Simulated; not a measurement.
Program: an electronic-structure code.

Input file:

```yaml
accuracy: low
crystal:
  lattice:
    - [5.048742, 0.0, 0.0]
    - [0.0, 5.048742, 0.0]
    - [0.0, 0.0, 16.1647]
  atoms:
    - { symbol: H, position: [0.4277868, 0.0, 0.0618632] }
    - { symbol: H, position: [0.0722132, 0.0, 0.0618632] }
    - { symbol: H, position: [0.9277868, 0.0, 0.0618632] }
    - { symbol: H, position: [0.5722132, 0.0, 0.0618632] }
    - { symbol: H, position: [0.4277868, 0.5, 0.0618632] }
    - { symbol: H, position: [0.0722132, 0.5, 0.0618632] }
    - { symbol: H, position: [0.9277868, 0.5, 0.0618632] }
    - { symbol: H, position: [0.5722132, 0.5, 0.0618632] }
    - { symbol: C, position: [0.25, 0.0, 0.1011278] }
    - { symbol: C, position: [0.75, 0.0, 0.1011278] }
    - { symbol: C, position: [0.25, 0.5, 0.1011278] }
    - { symbol: C, position: [0.75, 0.5, 0.1011278] }
    - { symbol: C, position: [0.25, 0.25, 0.1563407] }
    - { symbol: C, position: [0.75, 0.25, 0.1563407] }
    - { symbol: C, position: [0.25, 0.75, 0.1563407] }
    - { symbol: C, position: [0.75, 0.75, 0.1563407] }
    - { symbol: C, position: [0.00268131, 0.24989737, 0.20638629] }
    - { symbol: C, position: [0.49657437, 0.24909458, 0.2063014] }
    - { symbol: C, position: [-0.00348261, 0.74774612, 0.2155002] }
    - { symbol: C, position: [0.50835472, 0.74888343, 0.21605275] }
    - { symbol: C, position: [0.00334679, 0.01473284, 0.26889815] }
    - { symbol: C, position: [0.49968977, 0.0020455, 0.26916762] }
    - { symbol: C, position: [0.00665727, 0.48936082, 0.26958002] }
    - { symbol: C, position: [0.49544731, 0.48046019, 0.2695748] }
    - { symbol: C, position: [0.25327013, 0.09414844, 0.31175649] }
    - { symbol: C, position: [0.75141857, 0.10604796, 0.30573421] }
    - { symbol: C, position: [0.24954407, 0.38785426, 0.31118385] }
    - { symbol: C, position: [0.74895502, 0.39203759, 0.30988811] }
basis:
  ecutwfc: 420.0
kpoints:
  mp_grid: { grid: [2, 2, 1] }
hamiltonian:
  xc: pbe
  pseudopotentials: { kind: paw, paw: { folder: soft_1 } }
scf:
  occupations: { method: fermi_dirac, width: 0.05 }
  lower_state_search: "off"
  max_iter: 90
md:
  timestep: 50.0
  n_steps: 25
  ensemble: nvt_nose_hoover
  temperature: 450.0
  initial_velocities: maxwell_boltzmann
  seed: 681155
  nose_hoover: { tau: 50.0, chain_length: 1 }
  constraints: [{ sites: [0, 1, 2, 3, 4, 5, 6, 7, 8, 9, 10, 11, 12, 13, 14, 15] }]
```

Command:

```bash
$ dft run input.yaml --threads 1 --pin off --max-ram 3072MiB --backend cpu --events-out ev --progress --plain --runs-dir out
```

Q: What happens when this is run, and what is wrong with the input?

A: The time step is many times too long. The program accepted the input, but its numbers aren't properties of this system. The run was cut off at its time limit.

```
md step     0: t =     0.00 fs  T =   450.0 K  F+E_penalty+E_count = -5122.79703220 eV  E_kin = 0.698004 eV  conserved = -5122.09902820 eV  (12 SCF iters)
md step     1: t =    50.00 fs  T =     0.0 K  F+E_penalty+E_count = -5004.97852552 eV  E_kin = 0.000000 eV  conserved = 39087.47229738 eV  (14 SCF iters)
md step     2: t =   100.00 fs  T =     0.0 K  F+E_penalty+E_count = -5026.10517425 eV  E_kin = 0.000000 eV  conserved = 94530.03648040 eV  (23 SCF iters)
md step     3: t =   150.00 fs  T =     0.0 K  F+E_penalty+E_count = -4567.32038196 eV  E_kin = 0.000000 eV  conserved = 2117162.19954871 eV  (19 SCF iters)
md step     4: t =   200.00 fs  T =     0.0 K  F+E_penalty+E_count = -5060.34040358 eV  E_kin = 0.000000 eV  conserved = 4119700.43061318 eV  (15 SCF iters)
md step     5: t =   250.00 fs  T =     0.0 K  F+E_penalty+E_count = -4928.38425576 eV  E_kin = 0.000000 eV  conserved = 4235451.91097067 eV  (18 SCF iters)
```

Run time: the PBE dynamics run behind this (28 atoms in its input) was stopped at its time limit after 4.2 min of wall time on one thread of Arm Neoverse V1, with a peak memory of 0.56 GiB. The host was shared, so the time is rough. The program was a development build.
